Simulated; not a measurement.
C2H10N2Si can be A, `CC(N)[SiH2]N`, or B, `CC(N)N[SiH3]`.

Calculated with an electronic-structure code (gas phase, PBE0-D4/def2-TZVP geometries, no zero-point term in ΔE). CCSD(T)/CBS is the MP2 limit (def2-TZVPP, def2-QZVPP) plus CCSD(T) − MP2 in def2-TZVPP, frozen cores. Functionals use def2-TZVPP. B3LYP here is the variant with VWN-RPA as its local correlation; programs differ in this. Each species was taken in one conformer, which may not be the lowest.

A:

```xyz
15

C     0.011   -0.415   -1.878
C    -0.501    0.040   -0.523
N    -1.091   -1.093    0.194
Si    0.906    0.662    0.570
N     0.397    0.689    2.220
H     0.741   -1.221   -1.767
H    -0.808   -0.790   -2.502
H     0.485    0.407   -2.421
H    -1.217    0.864   -0.682
H    -1.814   -1.535   -0.365
H    -1.525   -0.773    1.052
H     1.273    2.063    0.215
H     2.082   -0.226    0.334
H     0.627    1.486    2.789
H     0.435   -0.159    2.763
```

B:

```xyz
15

C     0.010    0.854    1.495
C     0.456    0.526    0.080
N     0.776    1.755   -0.610
N    -0.507   -0.314   -0.623
Si   -0.363   -2.020   -0.757
H    -0.182   -0.058    2.060
H     0.767    1.445    2.013
H    -0.918    1.436    1.471
H     1.383   -0.059    0.134
H    -0.009    2.395   -0.574
H     0.963    1.563   -1.587
H    -1.435    0.085   -0.642
H    -1.417   -2.489   -1.694
H    -0.517   -2.784    0.519
H     0.992   -2.335   -1.285
```

Question: Which is lower in electronic energy at CCSD(T)/CBS, and by how much? (Estimate.)

Answer: The calculation gave: A, by 8.9 kcal/mol.

Question: Give E(B) − E(A) in kcal/mol with B3LYP, r2SCAN-D4, PBE-D4, B2PLYP, PBE0-D4, B3LYP-D4, ωB97M-V. (Estimate.)

Answer: the program gave: B3LYP 7.8, r2SCAN-D4 8.5, PBE-D4 8.5, B2PLYP 8.1, PBE0-D4 8.5, B3LYP-D4 8.1, ωB97M-V 8.9. None reverses the order clearly.

Largest T1 diagnostic: 0.010.

In def2-TZVPP, CCSD(T) changes the Hartree–Fock value by +2.0 kcal/mol (the triples alone add +0.1 kcal/mol) and MP2 changes it by +2.8 kcal/mol.

Wall-clock times of runs on species here (15 atoms): PBE-D4/def2-TZVPP single point (2 runs), 2.8 to 3.6 s each; PBE0-D4/def2-TZVPP single point (2 runs), 3.2 to 4 s each; r2SCAN-D4/def2-TZVPP single point (2 runs), 5.5 to 7 s each; wB97M-V/def2-TZVPP single point (2 runs), 13 to 16 s each; PBE0-D4/def2-TZVP relaxation (2 runs), 36 to 63 s each; CCSD(T)/def2-TZVPP single point (2 runs), 12 to 18 min each. They ran on 4 threads of Arm Neoverse V1 or Arm Neoverse V2. The hosts were shared, so the times are rough. The program was a development build.
